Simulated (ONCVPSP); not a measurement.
**Configuration tests for Am (Z = 95) (ONCV)**

ONCVPSP 4.0.1 input, shortened (lines: element, Z, core and valence counts, functional; n l f; lmax; l rc ep ncon nbas qcut; lloc lpopt rc5 dvloc0; l nproj debl; icmod fcfact rcfact), PBE, scalar-relativistic:

```
  Am 95.00   13    4        4      upf
    1    0    2.00
    2    0    2.00
    2    1    6.00
    3    0    2.00
    3    1    6.00
    3    2   10.00
    4    0    2.00
    4    1    6.00
    4    2   10.00
    4    3   14.00
    5    0    2.00
    5    1    6.00
    5    2   10.00
    5    3    7.00
    6    0    2.00
    6    1    6.00
    7    0    1.50
    3
    0    2.65    0.00    4    8    3.50
    1    1.75    0.00    5    8    4.30
    2    2.05    0.07    5    8    4.70
    3    1.50    0.00    5   10   12.80
    4    5    1.50   -1.00
    0    2    3.60
    1    2    3.00
    2    2    1.40
    3    2    2.80
    3    4.25    1.60
```

In the d channel the program set the typed energies aside and used 0.050, 1.450 Ha.

Energies are relative to the spin-unpolarised reference configuration 5f7 6s2 6p6 7s1.5; without spin polarisation the order of configurations can differ from experiment.

(1) Give the all-electron excitation energy and the error of the potential for: 5f7 6s2 6p6 7s2; 5f7 6s2 6p6 7s1; 5f7 6s2 6p6 7s0; 5f6 6s2 6p6 6d1 7s2.

Levels in the configuration 5f7 6s2 6p6 7s0:

```csv
level,all-electron (eV),pseudo (eV)
5f,-16.054,-16.083
6s,-64.493,-64.494
6p,-36.476,-36.466
```

Note: ghosts flagged at negative energy: s at -18.1 eV; GHOST(+) flagged for p at 147.5 eV. A true bound ghost makes a file unfit for plane-wave use.

## Answers

(1)

```tsv
valence configuration	charge	ΔE all-electron (eV)	error AE − PS (meV)
5f7 6s2 6p6 7s2	0	-2.552	+1.6
5f7 6s2 6p6 7s1	+1	3.841	-3.4
5f7 6s2 6p6 7s0	+2	15.716	-17
5f6 6s2 6p6 6d1 7s2	0	0.097	+10
```

Timing: the ONCVPSP run behind this took 8.8 s on one thread (processor not recorded). The command was `oncvpsp.x < Am.dat > Am.out`.
